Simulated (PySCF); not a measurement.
Screening by computed properties: pick the candidate that meets the target.

Each SMILES stands for a single optimised conformer of the isolated species, non-relativistic unless stated. Electronic properties by PySCF.

The conformers computed, where there is a choice (atom-mapped SMILES and torsion angles):
- `[CH:1]#[C:2][SiH2:3][C:4](=[O:5])[CH:6]=[O:7]`: C2–Si3–C4–O5 125°, Si3–C4–C6–O7 -73°
- `[CH3:1][C:2]1([C:3](=[O:4])[Cl:5])[CH2:6][CH2:7]1`: C1–C2–C3–O4 0°
- `[CH3:1][CH:2]([CH3:3])[CH2:4][O:5][CH:6]=[O:7]`: C1–C2–C4–O5 -62°, C2–C4–O5–C6 -84°, C4–O5–C6–O7 -1°
- `[O:1]=[C:2]([CH:3]1[CH2:4][CH2:5]1)[CH:6]1[CH2:7][CH2:8]1`: O1–C2–C3–C4 27°, O1–C2–C6–C7 -34°

The conformers of `O=C1C[C@@H]2CC[C@H]1C2` aren't listed.

Question: Wanted: lowest triplet excitation (Tamm–Dancoff) between 2.4 eV and 3.9 eV (TDA B3LYP/def2-SVPD) and HOMO–LUMO gap above 4.7 eV (B3LYP/def2-SVPD), at GFN2-xTB geometries. Which candidate meets both?
A. `CC1(C(=O)Cl)CC1`
B. `O=C1C[C@@H]2CC[C@H]1C2`
C. `O=C1C=C([SiH3])C1=O`
D. `C([SiH2]C#C)(C=O)=O`
E. `CC(C)COC=O`
F. `C#C[SiH]1OC=CO1`

Answer: B. Computed values:
```
               species  lowest triplet excitation (Tamm–Dancoff)  HOMO–LUMO gap
   C([SiH2]C#C)(C=O)=O                                   2.17 eV        4.21 eV
   O=C1C=C([SiH3])C1=O                                   2.69 eV        4.31 eV
O=C1C[C@@H]2CC[C@H]1C2                                   3.77 eV        6.03 eV
       C#C[SiH]1OC=CO1                                   3.97 eV        5.02 eV
       CC1(C(=O)Cl)CC1                                   4.66 eV        6.85 eV
            CC(C)COC=O                                   5.35 eV        7.80 eV
```

Question: Wanted: dipole moment above 4 D (B3LYP/def2-SVPD) and HOMO energy below -6.5 eV (B3LYP/def2-SVPD), at GFN2-xTB geometries. Which candidate meets both?
A. `C#C[SiH]1OC=CO1`
B. `c1([SiH3])cc(c1=O)=O`
C. `C(Cl)(=O)C1(C)CC1`
D. `C#C[SiH2]C(=O)C=O`

Answer: B. Computed values:
```csv
species,dipole moment,HOMO energy
C#C[SiH]1OC=CO1,0.81 D,-6.07 eV
C#C[SiH2]C(=O)C=O,2.91 D,-6.90 eV
C(Cl)(=O)C1(C)CC1,3.48 D,-8.12 eV
c1([SiH3])cc(c1=O)=O,5.12 D,-7.18 eV
```

Question: Wanted: static isotropic polarisability between 73 au and 80 au (B3LYP/def2-SVPD) and lowest singlet excitation below 5 eV (TDDFT B3LYP/def2-SVPD), at GFN2-xTB geometries. Which candidate meets both?
A. `CC1(C(=O)Cl)CC1`
B. `[SiH2](C#C)C(C=O)=O`
C. `C#C[SiH]1OC=CO1`
D. `O=C(C1CC1)C1CC1`

Answer: B. Computed values:
| species | static isotropic polarisability | lowest singlet excitation |
| --- | --- | --- |
| C#C[SiH]1OC=CO1 | 70.4 au | 4.12 eV |
| CC1(C(=O)Cl)CC1 | 74.8 au | 5.14 eV |
| [SiH2](C#C)C(C=O)=O | 78.0 au | 2.73 eV |
| O=C(C1CC1)C1CC1 | 82.5 au | 4.53 eV |

Time and hardware: 7 timed runs behind this (TDDFT B3LYP/def2-SVPD; inputs of 11 to 18 atoms) took 24 to 52 s of wall time each (median 40 s), on one thread of various Arm Neoverse processors (where recorded). Some hosts were shared with other jobs, which can slow a run.
